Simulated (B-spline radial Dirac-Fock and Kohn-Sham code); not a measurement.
Np⁵⁺: L3-M23M23 lines in intermediate coupling

System: the Np⁵⁺ ion, configuration [Rn] 5f1 7s1 (an excited configuration).

Calculated with a radial atomic solver, using multi-electron Dirac-Fock with separately optimised hole states, Breit and Lamb-shift corrections added in first order. The two-hole levels come from diagonalising the Coulomb interaction among the jj configurations; intensities are independent-particle Coulomb rates. Kinetic energies are from the vacuum level. Correlation energy is missing from these numbers. Open outer shells are spectators and are not coupled to the holes.

```tsv
kinetic energy (eV)	J	leading jj holes (weight)	leading LS term (weight)	intensity (%)
6672.7	0	M2M2 (1.00)	³P0 (0.66)	0.0
7615.7	2	M2M3 (1.00)	¹D2 (0.68)	33.0
7628.3	1	M2M3 (1.00)	³P1 (1.00)	14.5
8533.4	0	M3M3 (1.00)	¹S0 (0.66)	12.4
8558.4	2	M3M3 (1.00)	³P2 (0.68)	40.1
```

The strongest line, by its leading LS label ³P2, lies at 8558.4 eV. The mean weight of the leading component is 1.00 in jj and 0.73 in LS coupling, so jj labels describe these levels better.
